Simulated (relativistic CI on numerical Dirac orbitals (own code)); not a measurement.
Method of calculation: Dirac-Coulomb-Breit CI, KLI orbitals optimised for each configuration, model QED (radiative potential, 1s self-energy scaled to tabulated hydrogen-like ionisation energies up to Z = 110 and extrapolated), unscaled Slater integrals (own radial code, finite nucleus).

The strongest absorption lines from the ground level of an ion, among the configurations computed and to levels below about 5770 eV (vacuum wavelength in Å, gf): 2.3563 (1), 2.3601 (0.74), 2.3763 (1.5), 2.3811 (0.66), 2.3894 (1.7), 2.5867 (0.99), 2.5941 (0.66), 10.661 (1.6).

Task: Which ion is it?
A. Cf⁷²⁺
B. Cn⁸⁸⁺
C. Db⁷⁹⁺
D. Cn⁸⁶⁺

Result: D. Cn⁸⁶⁺ has 26 electrons and the ground level 3s2.3p6.3d8 3F_4; the strongest line goes to 3s2.3p5.3d8.4s 3G°_5. The pattern of lines fixes the number of electrons, and along that sequence the line energies rise steadily with the charge (about as its square where n changes within one kind of shell, about linearly where n is kept but much faster in heavy ions where fine structure, which grows about as Z⁴, sets the gap, and irregularly where shells cross), which fixes Z. Configurations outside the model, such as inner-shell arrays, can give stronger lines. At this charge energies of transitions that change n are usually good to better than 1 %, and those within a shell (Δn = 0) to a few per cent.

LS names give the leading component of a level, which can be under half, so a name can repeat, a term be missing and a line seem to break the LS rules.

Cost: the run behind this took 2.9 s (wall time) on one thread (processor not recorded).
